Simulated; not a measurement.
Initial-state core-level shifts of the seaborgium ion Sg+ when its valence configuration changes from [Rn] 5f14 6d3 7s2. Method: Dirac Kohn-Sham, BLYP, spin-unpolarised, spherical densities, finite nucleus; open shells are shared between the two j in proportion to 2j + 1; Fermi nuclear charge, rms radius 5.97 fm (estimated from 0.836 A^(1/3) + 0.57 fm); computed with a radial shooting solver on a logarithmic mesh with Libxc functionals. Shifts are changes of the shell-averaged eigenvalues in eV (positive: less bound); the change of the density at the nucleus, which sets a Mossbauer isomer shift, is in e/bohr^3, on a base of 2.053e+07.

| valence | 3d | 4s | 5d | 6p | density at nucleus |
|---|---|---|---|---|---|
| 5f14 6d2 7s2 7p1 | -3.566 | -3.551 | -3.556 | -3.325 | +234 |
| 5f14 6d5 | +2.954 | +2.926 | +2.963 | +2.714 | -1691 |
| 5f14 7s2 7p3 | -11.038 | -10.972 | -10.961 | -10.077 | +770 |
| 5f13 6d4 7s2 | -7.973 | -7.856 | -6.828 | -3.081 | +566 |
| 5f14 6d3 7s1 7p1 | -1.803 | -1.808 | -1.801 | -1.750 | -747 |
| 5f14 6d2 7s1.5 7p1.5 | -4.458 | -4.444 | -4.445 | -4.181 | -165 |
| 5f14 6d1 7s2 7p2 | -7.258 | -7.220 | -7.222 | -6.698 | +492 |
| 5f11 6d4 7s2 7p2 | -32.559 | -32.050 | -28.424 | -16.077 | +2306 |
| 5f11 6d3 7s2 7p3 | -36.611 | -36.060 | -32.374 | -19.596 | +2618 |

Cost: 10 timed runs behind this took 0.2 to 0.25 s of wall time each (median 0.21 s), on one thread (processor not recorded).
